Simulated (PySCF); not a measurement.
Screening by computed properties: pick the candidate that meets the target.

Species are written as SMILES; each is one conformer at its optimised geometry, gas phase, non-relativistic unless stated. Electronic properties by PySCF.

The conformers computed, where there is a choice (atom-mapped SMILES and torsion angles):
- `[CH3:1][SiH2:2][CH2:3][CH:4]1[CH2:5][S:6][CH2:7]1`: C1–Si2–C3–C4 -179°, Si2–C3–C4–C5 -67°
- `[CH3:1][NH:2][Si@@H:3]1[CH2:4][C@H:5]([CH3:6])[S:7]1`: C1–N2–Si3–C4 -95°
- `[CH2:1]=[P:2][CH2:3][OH:4]`: C1–P2–C3–O4 -16°, H–O4–C3–P2 -64°
- `[CH2:1]=[CH:2][CH2:3][Si@H:4]([F:5])[S:6][SiH2:7][F:8]`: C1–C2–C3–Si4 107°, C2–C3–Si4–F5 -176°, C3–Si4–S6–Si7 168°, Si4–S6–Si7–F8 51°
- `[CH3:1][CH2:2][n:3]1[n:4][cH:5][p:6][c:7]1[Cl:8]`: C1–C2–N3–N4 96°
- `[CH:1]#[C:2][PH2+:3][CH:4]([CH3:5])[CH3:6]`: C2–P3–C4–C5 -60°
- `[CH3:1][CH2:2][P@H+:3]1[CH:4]=[C:5]1[CH3:6]`: C1–C2–P3–C4 127°
- `[F:1][P:2]([F:3])[PH2:4]`: H–P4–P2–F1 179°, H–P4–P2–F1 86°

Question: Wanted: HOMO energy above -7.7 eV (CAM-B3LYP/def2-SVPD) and dipole moment above 2.2 D (CAM-B3LYP/def2-SVPD), at GFN2-xTB geometries. Which candidate meets both?
A. `C=PCO`
B. `N#C[C@@H]1COC(F)=CO1`
C. `CN[Si@@H]1C[C@H](C)S1`
D. `C[SiH2]CC1CSC1`
E. `CCn1ncpc1Cl`
F. `C=CC[Si@H](F)S[SiH2]F`

Answer: D. Computed values:
```csv
species,HOMO energy,dipole moment
C=CC[Si@H](F)S[SiH2]F,-8.85 eV,1.21 D
C=PCO,-8.63 eV,0.93 D
N#C[C@@H]1COC(F)=CO1,-8.28 eV,4.18 D
CCn1ncpc1Cl,-8.12 eV,2.09 D
CN[Si@@H]1C[C@H](C)S1,-7.86 eV,2.26 D
C[SiH2]CC1CSC1,-7.59 eV,2.45 D
```

Question: Wanted: electronic spatial extent ⟨r²⟩ about the centre of nuclear charge between 400 bohr² and 900 bohr² (CAM-B3LYP/def2-SVPD) and lowest singlet excitation below 5.6 eV (TDDFT CAM-B3LYP/def2-SVPD), at GFN2-xTB geometries. Which candidate meets both?
A. `C=PCO`
B. `C#C[PH2+]C(C)C`
C. `CN[Si@@H]1C[C@H](C)S1`
D. `C=CC[Si@H](F)S[SiH2]F`
E. `CC[P@H+]1C=C1C`
F. `C[SiH2]CC1CSC1`
G. `FP(F)P`

Answer: G. Computed values:
| species | electronic spatial extent ⟨r²⟩ about the centre of nuclear charge | lowest singlet excitation |
| --- | --- | --- |
| C=PCO | 384 bohr² | 4.43 eV |
| FP(F)P | 458 bohr² | 5.02 eV |
| C#C[PH2+]C(C)C | 876 bohr² | 5.91 eV |
| CC[P@H+]1C=C1C | 938 bohr² | 6.48 eV |
| CN[Si@@H]1C[C@H](C)S1 | 1335 bohr² | 5.32 eV |
| C[SiH2]CC1CSC1 | 1732 bohr² | 4.65 eV |
| C=CC[Si@H](F)S[SiH2]F | 2116 bohr² | 6.17 eV |

Question: Wanted: lowest triplet excitation (Tamm–Dancoff) between 3.3 eV and 4 eV (TDA CAM-B3LYP/def2-SVPD) and static isotropic polarisability below 106 au (CAM-B3LYP/def2-SVPD), at GFN2-xTB geometries. Which candidate meets both?
A. `C#C[PH2+]C(C)C`
B. `C=CC[Si@H](F)S[SiH2]F`
C. `C([SiH2]C)C1CSC1`
D. `C=PCO`
E. `CCn1ncpc1Cl`

Answer: E. Computed values:
```csv
species,lowest triplet excitation (Tamm–Dancoff),static isotropic polarisability
C=PCO,2.95 eV,55.9 au
CCn1ncpc1Cl,3.67 eV,96.9 au
C([SiH2]C)C1CSC1,4.19 eV,104.2 au
C=CC[Si@H](F)S[SiH2]F,4.36 eV,106.8 au
C#C[PH2+]C(C)C,4.86 eV,75.4 au
```

Question: Wanted: smallest rotational constant below 0.8 GHz (GFN2-xTB) and HOMO–LUMO gap below 9 eV (CAM-B3LYP/def2-SVPD), at GFN2-xTB geometries. Which candidate meets both?
A. `C=CC[Si@H](F)S[SiH2]F`
B. `C#C[PH2+]C(C)C`
C. `C=PCO`
D. `CN[Si@@H]1C[C@H](C)S1`
E. `C[SiH2]CC1CSC1`
F. `N#C[C@@H]1COC(F)=CO1`
G. `CCN1N=CP=C1Cl`

Answer: E. Computed values:
```
              species  smallest rotational constant  HOMO–LUMO gap
C=CC[Si@H](F)S[SiH2]F                     0.542 GHz        9.16 eV
       C[SiH2]CC1CSC1                     0.660 GHz        8.56 eV
        CCN1N=CP=C1Cl                     0.893 GHz        8.37 eV
CN[Si@@H]1C[C@H](C)S1                     0.967 GHz        8.75 eV
 N#C[C@@H]1COC(F)=CO1                     1.294 GHz        8.96 eV
       C#C[PH2+]C(C)C                     1.389 GHz       10.37 eV
                C=PCO                     3.361 GHz        8.19 eV
```

Run times: 9 timed runs behind this (TDDFT CAM-B3LYP/def2-SVPD; inputs of 6 to 19 atoms) took 16 s to 3 min of wall time each (median 90 s), on one thread of various Arm Neoverse and Intel Xeon processors (where recorded). Some hosts were shared, so the times are rough.
